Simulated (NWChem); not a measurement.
```csv
,SMILES,formula,geometry optimised at
A,[AlH],"AlH, singlet",PBE0/def2-SVP
B,F[SiH3],SiH3F,PBE-D3(BJ)/def2-SVP
C,O[SiH](F)F,SiH2OF2,PBE0/def2-SVP
D,[BeH][CH3],CH4Be,PBE-D3(BJ)/def2-SVP
```

**Question.** Rank by static isotropic polarisability, lowest first, as NWChem gives it at PBE/6-31+G*. Flexible species stand in one conformer each, which need not be the lowest.

**Answer.** B (25.0 bohr³), C (27.3 bohr³), D (29.7 bohr³), A (39.0 bohr³)
